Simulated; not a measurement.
Results of a calculation; reference values are marked as such.
Species: Rn2+. Configuration: [Xe] 4f14 5d10 6s1 6p5 (not the ground configuration). Level of theory: scalar-relativistic Kohn-Sham, LDA (Slater exchange, Perdew-Wang correlation), spin-unpolarised, spherical densities, point nucleus (a radial shooting solver on a logarithmic mesh with Libxc functionals).

Unscreened Slater integrals over Kohn-Sham orbitals (hartree).

| integral | value |
|---|---|
| F0(6p,6p) | 0.40588 |
| F2(6p,6p) | 0.22216 |
| F0(6p,6s) | 0.44435 |
| G1(6p,6s) | 0.27728 |
| F0(6p,5d) | 0.49607 |
| F2(6p,5d) | 0.16297 |
| G1(6p,5d) | 0.055146 |
| G3(6p,5d) | 0.049953 |
| F0(6p,5p) | 0.50859 |
| F2(6p,5p) | 0.13272 |
| G0(6p,5p) | 0.022876 |
| G2(6p,5p) | 0.031280 |
| F0(6s,6s) | 0.50238 |
| F0(6s,5d) | 0.59199 |
| G2(6s,5d) | 0.11348 |
| F0(6s,5p) | 0.61289 |
| G1(6s,5p) | 0.051214 |
| F0(5d,5d) | 0.84114 |
| F2(5d,5d) | 0.44424 |
| F4(5d,5d) | 0.29990 |
| F0(5d,5p) | 0.92042 |
| F2(5d,5p) | 0.47461 |
| G1(5d,5p) | 0.58595 |
| G3(5d,5p) | 0.36728 |
| F0(5p,5p) | 1.0328 |
| F2(5p,5p) | 0.55744 |

Derived for the open shells (J is the average intra-shell exchange parameter used in DFT+U). 6p: J = F2/5 = 0.04443 hartree.

The calculation behind this took 0.23 s of wall time on one thread of Arm Neoverse N1. The host was shared with other jobs, which can slow a run.
